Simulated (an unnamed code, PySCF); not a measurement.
B(OMe)(PH2)2 (CH7BOP2), SMILES COB(P)P. Atoms are numbered in the order given.

```xyz
12

B      0.1416    -0.1347     0.0666
O      0.5695    -0.5469    -1.1461
C      0.1973     0.0522    -2.3753
H     -0.8889     0.2410    -2.4195
H      0.7300     1.0067    -2.5203
H      0.4738    -0.6340    -3.1880
P     -1.1691     1.2950     0.2581
H     -0.4558     2.2934    -0.4716
H     -0.7661     1.7490     1.5457
P      0.6176    -1.2402     1.5850
H      1.0539    -0.1933     2.4478
H      1.9170    -1.6202     1.1391
```

Geometry optimised at B3LYP-D3(BJ)/def2-SVP. The structure was generated by enumeration, and PubChem lists no compound with its InChIKey, so it may never have been made. The values are those of a single conformer.

Two levels are set side by side: PBE-D3(BJ)/def2-SVP (unnamed code) and B3LYP-D3(BJ)/def2-SVP (unnamed code). Each level has its own optimised geometry; the coordinates shown are those of the second. Frequencies come from the Hessian of PySCF at each geometry. Differences are taken from unrounded values.

```
quantity                            B3LYP-D3(BJ)
----------------------------------  ------------
mean bond length (Å)                       1.424
bond B1–O2 (Å)                             1.350
bond B1–P7 (Å)                             1.949
bond B1–P10 (Å)                            1.938
bond O2–C3 (Å)                             1.417
bond C3–H4 (Å)                             1.103
bond C3–H5 (Å)                             1.103
bond C3–H6 (Å)                             1.099
bond P7–H8 (Å)                             1.428
bond P7–H9 (Å)                             1.423
bond P10–H11 (Å)                           1.425
bond P10–H12 (Å)                           1.425
highest harmonic wavenumber (cm⁻¹)          3135
mean harmonic wavenumber (cm⁻¹)             1202
zero-point energy (kcal/mol)               51.56
```

What does PBE-D3(BJ) give, and how far is it from B3LYP-D3(BJ)? (An estimate is asked for; the answer gives what the named calculation found.)


```
quantity                            PBE-D3(BJ)  PBE-D3(BJ) minus B3LYP-D3(BJ)
----------------------------------  ----------  -----------------------------
mean bond length (Å)                     1.432                          0.008
bond B1–O2 (Å)                           1.361                          0.010
bond B1–P7 (Å)                           1.951                          0.002
bond B1–P10 (Å)                          1.939                          0.001
bond O2–C3 (Å)                           1.422                          0.005
bond C3–H4 (Å)                           1.112                          0.009
bond C3–H5 (Å)                           1.111                          0.008
bond C3–H6 (Å)                           1.107                          0.008
bond P7–H8 (Å)                           1.439                          0.012
bond P7–H9 (Å)                           1.435                          0.011
bond P10–H11 (Å)                         1.436                          0.011
bond P10–H12 (Å)                         1.437                          0.011
highest harmonic wavenumber (cm⁻¹)        3071                            -65
mean harmonic wavenumber (cm⁻¹)           1167                            -35
zero-point energy (kcal/mol)             50.05                          -1.51
```

Exact exchange shortens and stiffens bonds; PBE has none. Differences between two approximate levels are no errors against the true value.
